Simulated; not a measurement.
The aim was a calculation of AlCl2 (SMILES [Cl][Al][Cl]), doublet, at a GFN2-xTB geometry (such geometries of metal compounds can be far from the true shape) with MP2/6-31G.

Input for the program:
Input:
```yaml
crystal:
  periodic: [false, false, false]
  atoms:
    - {symbol: Al, position_ang: [0.00160221, 0.63542259, 0.02351302]}
    - {symbol: Cl, position_ang: [1.85128917, -0.24859337, 0.01717242]}
    - {symbol: Cl, position_ang: [-1.85251440, -0.23731802, -0.03515296]}
basis:
  gaussian:
    orbitals: 6-31G
magnetization: {spin_polarized: true, initial_magnetization: 1}
correlation: {method: mp2}
scf:
  occupations: {method: fixed}
```

It wrote (shortened):

```
Error: invalid value for `basis.gaussian`: such a run doesn't read scf.occupations; remove what it names
```

### Question
Diagnose this run.

### Answer
A plane-wave key was typed in a Gaussian-basis run. The program stops before any SCF cycle: `Error: invalid value for 'basis.gaussian': such a run doesn't read scf.occupations; remove what it names`. Mend: drop it.
```diff
 correlation: {method: mp2}
-scf:
-  occupations: {method: fixed}
```
The mended run converges to -1161.00748 Eh.
